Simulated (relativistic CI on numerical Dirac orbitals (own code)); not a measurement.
**One change at a time: Bk LXI**

Base calculation: Dirac-Coulomb-Breit CI, separate exchange-only KLI orbitals for each configuration, model QED (radiative potential, 1s self-energy scaled to tabulated hydrogen-like ionisation energies), unscaled Slater integrals.

Configurations in the expansion (outside the closed core [Ar] 3d10): 4s²4p⁶4d, 4s²4p⁶4f, 4s²4p⁵4d², 4s²4p⁵4d4f, 4s4p⁶4d², 4s4p⁶4d4f, 4s²4p⁶5s, 4s²4p⁶5p, 4p⁶4d³, 4p⁵4d⁴, 4p⁵4d³4f, 4s4p⁶4f², 4s4p⁵4f³, 4p⁶4f³. Double excitations out of closed p, d and f shells are left out; levels of such configurations are missing from the list, as are those of other unlisted configurations, and high levels can miss mixing partners.

The lowest level and the first level of each name with at least 55 % of one term (blank where a level has no safe partner in the second run):

```
            Level  Base (eV)  Shift (eV)
   4s²4p⁶4d ²D3/2      0.000       0.000
   4s²4p⁶4d ²D5/2     79.629      +0.003
 4s²4p⁵4d² ⁴D°1/2    242.237      -0.095
 4s²4p⁵4d² ⁴G°9/2    318.842      -0.094
4s²4p⁵4d² ²H°11/2    325.627      -0.095
 4s²4p⁵4d² ²G°9/2    337.639      -0.096
 4s²4p⁵4d² ²P°1/2    364.957      -0.099
  4s²4p⁶4f ²F°7/2    388.507      -0.215
  4s²4p⁶4f ²F°5/2    391.800      -0.208
4s²4p⁵4d² ⁴G°11/2    397.992      -0.094
 4s²4p⁵4d4f ⁴G5/2    595.164      -0.345
 4s²4p⁵4d4f ⁴D1/2    610.215      -0.348
```

At this charge energies of transitions that change n are usually good to better than 1 %, and those within a shell (Δn = 0) to a few per cent.

**Question.** One thing was changed in a second run, which moved the levels as shown. Which?
A. QED terms removed
B. one mean potential for all configurations
C. Breit term removed
D. configuration mixing switched off

**Answer.** B. One mean potential for all configurations. One potential for all configurations removes the relaxation of the orbitals, which moves whole configurations and changes the integrals a little.

LS names give the leading component of a level, which can be under half, so a name can repeat, a term be missing and a line seem to break the LS rules.

Of two timed runs behind this, the shorter took 1.4 s of wall time and the longer 1.7 s, on one thread of Arm Neoverse V1. The hosts were shared, so the times are rough.
